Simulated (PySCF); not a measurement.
How methods differ on the excitation energy of Rn

Rn [Rn] (1S) → Rn [Xe] 4f14 5d10 6s2 6p5 7s1 (3P), as a difference of total energies. Computed with PySCF 2.14 in aug-cc-pwCVTZ-DK3 with one added diffuse shell each of s, d, f type (12s10p9d6f1g, 138 functions), with the spin-free X2C one-electron Hamiltonian (Gaussian nucleus). The calculations carry no spin-orbit coupling.

```json
{"method": "UHF", "excitation energy (eV)": "7.235"}
{"method": "TPSSh", "excitation energy (eV)": "7.825"}
{"method": "r2SCANh", "excitation energy (eV)": "7.824"}
```

The promoted electron is Rydberg-like, and one or two diffuse shells describe it only roughly, which tends to raise the upper state.
